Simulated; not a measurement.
`O[Si]1(F)CS1` from Hartree–Fock to CCSD(T)

Cartesian coordinates in Å:
```
O 0.327 1.898 -0.181
Si 0.495 0.298 -0.377
F 2.016 0.094 -0.747
C -0.335 -0.980 0.603
S -0.971 -0.883 -1.205
H -0.567 2.244 -0.214
H -1.115 -0.740 1.319
H 0.149 -1.932 0.803
```

The species carries charge 0 and has multiplicity 1. The geometry is a stationary point of PBE0-D4/def2-TZVP. It is one conformer, not always the lowest. Frozen core, restricted reference, the Gaussian-basis code of the program. CBS rows extrapolate triple and quadruple zeta; past MP2 they add the triple-zeta difference.

```tsv
basis	HF (Eh)	MP2 corr.	CCSD corr.	(T)	CCSD(T) total
def2-SVP	-900.09454	?	?	-0.01972	?
def2-TZVPP	-900.62365	?	-0.96463	?	?
def2-QZVPP	-900.65428	-1.01858	–	–	–
CBS(def2)	-900.65850	-1.07801	-1.10428	as TZ	-901.80160
```

Task: Fill in the withheld values. (An estimate is asked.)

Result: The calculation gave: def2-SVP MP2 corr.: -0.72196; def2-SVP CCSD corr.: -0.75444; def2-SVP CCSD(T) total: -900.86870; def2-TZVPP MP2 corr.: -0.93836; def2-TZVPP (T): -0.03882; def2-TZVPP CCSD(T) total: -901.62710.

Wall-clock times of runs on this molecule (8 atoms): PBE0-D4/def2-SVP single point, 1.4 s; CCSD(T)/def2-SVP single point, 4.5 s; PBE0-D4/def2-TZVP relaxation, 43 s; PBE0-D4/def2-TZVP vibrational analysis, 2.7 min. They ran on 2 threads of Arm Neoverse V2. The hosts were shared with other jobs. The program was a development build.
